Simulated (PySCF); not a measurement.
## MP2, SCS-MP2 and SOS-MP2 from spin components

System: H$_{3}$S, charge +1, singlet, at a GFN2-xTB geometry. Level: MP2/STO-3G (PySCF). Sums are taken with unrounded values, so a last digit can differ.

Here is a job for PySCF.
```python
from pyscf import gto, scf, mp

mol = gto.Mole()
mol.atom = '''
    S     0.10558214   -0.00190789    0.04613646
    H    -0.31822157    0.99705449   -0.76565970
    H    -0.35082551   -0.98045104   -0.77282250
    H    -1.02026722    0.01392277    0.80029891
'''
mol.basis = 'sto-3g'
mol.charge = 1
mol.verbose = 3
mol.build()

mf = scf.RHF(mol)
mf.kernel()

pt = mp.MP2(mf)
pt.kernel()
print('E(MP2) = %.10f' % pt.e_tot)
```

It gave an SCF energy of -394.665923 Eh, a same-spin correlation energy of -0.001165 Eh and an opposite-spin one of -0.042236 Eh.

Task: Work out the MP2, SCS-MP2 (6/5 and 1/3) and SOS-MP2 (1.3 and 0) correlation and total energies.

Result: MP2: -0.042236 + (-0.001165) = -0.043401 Eh, total -394.709324 Eh, as the program printed. SCS-MP2: 1.2 × (-0.042236) + (-0.001165)/3 = -0.051072 Eh, total -394.716995 Eh. SOS-MP2: 1.3 × (-0.042236) = -0.054907 Eh, total -394.720830 Eh. Opposite spins carry 97 % of the MP2 correlation here. Same-spin pairs are already kept apart by exchange, but so high a share also comes from the minimal basis, which has only three virtual orbitals; in larger bases same-spin pairs carry a larger part.
